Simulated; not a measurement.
Complexes of Nb with 0 d electrons: binding per atom (eV) at several levels, gas phase, relaxed structures. Core potentials for Nb in the def2 sets, no spin–orbit coupling. Binding counts from free atoms in the multiplicity of their measured ground term, without zero-point energy. Names give formal oxidation states. The structures are stationary points that may keep the symmetry of their start. Remarks come from the PBE and PBE0 runs and from stability tests at other levels; not every state was tested.

```json
{"species": "NbS(OMe)3 (C3H9NbO3S)", "state": "singlet", "geometry": "PBE-D4/def2-SVP", "PBE-D4/def2-SVP": "4.41", "PBE-D4/def2-TZVP": "4.35", "r2SCAN-D4/def2-TZVP": "4.24", "PBE0-D4/def2-SVP": "4.26", "PBE0-D4/def2-TZVP": "4.20", "remarks": "–"}
{"species": "Nb(NH)Cl3 (NbNCl3H)", "state": "singlet", "geometry": "PBE0-D4/def2-SVP", "PBE-D4/def2-SVP": "4.19", "PBE-D4/def2-TZVP": "4.13", "r2SCAN-D4/def2-TZVP": "3.95", "PBE0-D4/def2-SVP": "3.93", "PBE0-D4/def2-TZVP": "3.89", "remarks": "–"}
{"species": "NbCp2Me(CH2) (C12H15Nb)", "state": "singlet", "geometry": "PBE-D4/def2-SVP", "PBE-D4/def2-SVP": "4.93", "PBE-D4/def2-TZVP": "4.87", "r2SCAN-D4/def2-TZVP": "4.74", "PBE0-D4/def2-SVP": "4.83", "PBE0-D4/def2-TZVP": "4.77", "remarks": "restricted SCF unstable in HF"}
{"species": "NbCl2Me3 (C3H9Cl2Nb)", "state": "singlet", "geometry": "r2SCAN-D4/def2-SVP", "PBE-D4/def2-SVP": "3.93", "PBE-D4/def2-TZVP": "3.90", "r2SCAN-D4/def2-TZVP": "3.84", "PBE0-D4/def2-SVP": "3.84", "PBE0-D4/def2-TZVP": "3.81", "remarks": "–"}
{"species": "NbS(OiPr)3 (C9H21NbO3S)", "state": "singlet", "geometry": "PBE-D4/def2-SVP", "PBE-D4/def2-SVP": "4.43", "PBE-D4/def2-TZVP": "4.37", "r2SCAN-D4/def2-TZVP": "4.28", "PBE0-D4/def2-SVP": "4.33", "PBE0-D4/def2-TZVP": "4.28", "remarks": "–"}
{"species": "Nb(NMe)(NH2)3 (CH9N4Nb)", "state": "singlet", "geometry": "PBE0-D4/def2-SVP", "PBE-D4/def2-SVP": "4.04", "PBE-D4/def2-TZVP": "4.02", "r2SCAN-D4/def2-TZVP": "3.86", "PBE0-D4/def2-SVP": "3.89", "PBE0-D4/def2-TZVP": "3.87", "remarks": "–"}
{"species": "Nb(CH2)(SMe)3 (C4H11NbS3)", "state": "singlet", "geometry": "PBE-D4/def2-SVP", "PBE-D4/def2-SVP": "3.98", "PBE-D4/def2-TZVP": "3.97", "r2SCAN-D4/def2-TZVP": "3.88", "PBE0-D4/def2-SVP": "3.88", "PBE0-D4/def2-TZVP": "3.87", "remarks": "restricted SCF unstable in HF"}
```

Time and hardware: 78 timed runs behind this (inputs of 6 to 35 atoms) needed 1.2 s to 1.9 min of wall time each (median 10 s), on 2 to 4 threads of AMD EPYC 7R13 or Arm Neoverse V1, plus one NVIDIA H100 GPU for 45 of the runs. Among them: PBE-D4/def2-SVP single point (7 runs, 6 to 35 atoms), 1.2 to 9.5 s each on 2 to 4 threads, plus one NVIDIA H100 GPU for 3 of the runs; PBE0-D4/def2-SVP relaxation (2 runs, 6 to 15 atoms), 12 to 77 s each on 2 to 4 threads. Launch command of the longest: `dft run in.yaml --threads 2 --pin off --events-out ev --progress --plain --max-ram 32768MiB --backend cpu`. The times give a sense of scale, and aren't a controlled comparison. The hosts and some GPUs were shared with other jobs. The program was a development build.
